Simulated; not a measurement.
Cost and result for the atomization energy of CH₃BBrCl (`CB(Cl)Br`) (7 atoms, 6 bonds).

| atom | x (Å) | y (Å) | z (Å) |
| --- | --- | --- | --- |
| C1 | -0.7047 | -0.3069 | -0.0103 |
| B2 | 0.7243 | 0.2878 | 0.0871 |
| Cl3 | 1.7149 | 0.1074 | 1.5121 |
| Br4 | 1.4630 | 1.2572 | -1.3940 |
| H5 | -1.0227 | -0.8117 | 0.9018 |
| H6 | -1.4233 | 0.4823 | -0.2532 |
| H7 | -0.7515 | -1.0161 | -0.8435 |

Charge 0, multiplicity 1. Correlated methods include outer-core shells of Br, which these sets cover unevenly. Scalar relativity is left out up to krypton. The structure was optimised at the PBE0-D4/def2-TZVP level. Program: an electronic-structure code. Hardware: A = 2 threads of a server CPU on a shared host; B = 2 threads of an AMD EPYC 7R13 on a shared host and a share of an NVIDIA H100 80 GB. Times are those of one run each, without the atoms' runs, and a repeat can differ threefold. Electronic energies, without spin–orbit coupling; frozen cores. CCSD(T)/CBS adds CCSD(T) − MP2 in def2-TZVPP to the MP2 limit, and its time is that of the two runs behind it. T1 = 0.010. With those shells the extrapolation isn't a true limit. HSE06 is the plane-wave form, built on full-range PBE exchange.

CCSD(T)/CBS is a level of theory with its own doubt, some kJ/mol a heavy atom from the limit and from the frozen cores, so smaller differences don't rank the functionals.

| level | functions | wall time | atomization (kJ/mol) | difference from CCSD(T)/CBS | per bond |
| --- | --- | --- | --- | --- | --- |
| revPBE-D4/def2-TZVPP [A] | 194 | 3.1 s | 2536.7 | 1.7 | 0.3 |
| BLYP-D4/def2-TZVPP [A] | 194 | 3.2 s | 2514.6 | -20.4 | -3.4 |
| PBE-D4/def2-TZVPP (with forces) [A] | 194 | 4.1 s | 2599.4 | 64.4 | 10.7 |
| HSE06-D4/def2-TZVPP [A] | 194 | 6 s | 2569.8 | 34.8 | 5.8 |
| r2SCAN-D4/def2-TZVPP (with forces) [A] | 194 | 6.5 s | 2570.1 | 35.1 | 5.8 |
| CAM-B3LYP-D4/def2-TZVPP [A] | 194 | 7 s | 2533.4 | -1.6 | -0.3 |
| CCSD(T)/def2-SVP [A] | 93 | 7.5 s | 2429.0 | -106.0 | -17.7 |
| CCSD(T)/def2-TZVPP [B] | 194 | 8 s | 2474.1 | -60.9 | -10.1 |
| r2SCANh-D4/def2-TZVPP [A] | 194 | 8.5 s | 2557.3 | 22.3 | 3.7 |
| B97M-V/def2-TZVPP [A] | 194 | 13 s | 2563.8 | 28.8 | 4.8 |
| CCSD(T)/def2-QZVPP [B] | 363 | 14 s | 2507.3 | -27.7 | -4.6 |
| ωB97M-V/def2-TZVPP (with forces) [A] | 194 | 16 s | 2547.0 | 12.0 | 2.0 |
| CCSD(T)/CBS(def2) | – | 22 s | 2535.0 | 0.0 | 0.0 |

From PBE to PBE0 (25 % exact exchange), in def2-TZVPP and without D4, the atomization energy moves by −29.0 kJ/mol: exact exchange takes away binding that semilocal exchange gives to molecules. The D4 term adds +26.2 kJ/mol with B3LYP and +13.5 kJ/mol with PBE0; it sums over pairs of atoms, weighted by their polarisabilities, and B3LYP, whose exchange is more repulsive, gets the larger term. In def2-TZVPP, CCSD(T) changes the Hartree–Fock value by +527.5 kJ/mol (the triples alone add +40.0 kJ/mol) and MP2 changes it by +593.9 kJ/mol; breaking electron pairs costs correlation energy, which Hartree–Fock lacks.

B3LYP here is the variant with VWN-RPA as its local correlation; programs differ in this.
